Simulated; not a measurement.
Coupled-cluster run, C$_{2}$H$_{8}$BNSi, SMILES `C=C([SiH3])BN`.

```yaml
crystal:
  periodic: [false, false, false]
  atoms:
    - {symbol: C, position_ang: [-1.521836, 1.160350, 0.115625]}
    - {symbol: C, position_ang: [-0.455633, 0.351066, 0.058390]}
    - {symbol: Si, position_ang: [0.739739, 0.336262, 1.488765]}
    - {symbol: B, position_ang: [-0.272391, -0.539221, -1.209847]}
    - {symbol: N, position_ang: [0.822226, -1.382613, -1.377533]}
    - {symbol: H, position_ang: [-1.725290, 1.818046, 0.958742]}
    - {symbol: H, position_ang: [-2.245689, 1.194944, -0.697212]}
    - {symbol: H, position_ang: [0.813568, -1.017892, 2.107988]}
    - {symbol: H, position_ang: [0.326935, 1.318879, 2.526356]}
    - {symbol: H, position_ang: [2.120538, 0.666900, 1.032256]}
    - {symbol: H, position_ang: [-1.095129, -0.506496, -2.084614]}
    - {symbol: H, position_ang: [1.569493, -1.479483, -0.709588]}
    - {symbol: H, position_ang: [0.943970, -1.955340, -2.194427]}
basis:
  gaussian: {orbitals: def2-TZVPP}
correlation: {method: ccsd_t}
output: {orbitals: {seedname: orbitals}}
```

```sh
$ dft run in.yaml --threads 4 --pin off --events-out ev --progress --plain
```

Log, shortened:

```
Functional definition: HF
1614 factors; integrals over basis functions are off by at most 1.1e-3 eV
mean field evaluation 1: about -12201.2374 eV, gradient 4.1e1 eV
mean field evaluation 2: about -12201.4589 eV, gradient 4.1e1 eV
mean field evaluation 4: about -12205.8950 eV, gradient 4.3e0 eV
mean field evaluation 8: about -12205.9634 eV, gradient 2.3e-1 eV
mean field -12205.96368812 eV, -448.5608920392 hartree, gradient 4.6e-6 eV, S^2 0.000000; 0 other end points of the search recorded, 0 dependent functions left out
9 core orbitals not correlated: weight in the atoms' cores, before any rotation towards them, 1.000 or more for the frozen orbitals, at most 0.000 for the correlated occupied ones
reference -12205.96368812 eV, -448.5608920392 hartree; 14, 14 occupied and 255, 255 virtual orbitals, 1614 factors
second order -20.78115369 eV of doubles, -0.00000000 eV of singles
cycle   1  -21.53915732 eV  change   -7.6e-1 eV  update   1.0e-1
cycle   2  -22.12829325 eV  change   -5.9e-1 eV  update   3.2e-2
cycle   3  -22.23767334 eV  change   -1.1e-1 eV  update   1.6e-2
cycle   4  -22.22922646 eV  change    8.4e-3 eV  update   5.0e-3
cycle   5  -22.22829878 eV  change    9.3e-4 eV  update   2.8e-3
cycle   6  -22.22912036 eV  change   -8.2e-4 eV  update   8.3e-4
cycle   7  -22.22880001 eV  change    3.2e-4 eV  update   3.4e-4
cycle   8  -22.22881885 eV  change   -1.9e-5 eV  update   1.2e-4
cycle   9  -22.22884450 eV  change   -2.6e-5 eV  update   3.4e-5
perturbative correction -0.94233971 eV, -0.0346303456 hartree
Total energy: -12229.13487234 eV, -449.4124173531 hartree
```

Run time 3.1 min (4 threads of a server CPU on a shared host); peak host memory 7.8 GiB.

Correlation energy per correlated electron: -0.828 eV. T1 diagnostic: 0.0129.

Hardware used for the timed run behind this: 4 threads of Arm Neoverse V1. The machine was shared, and the program was a development build.
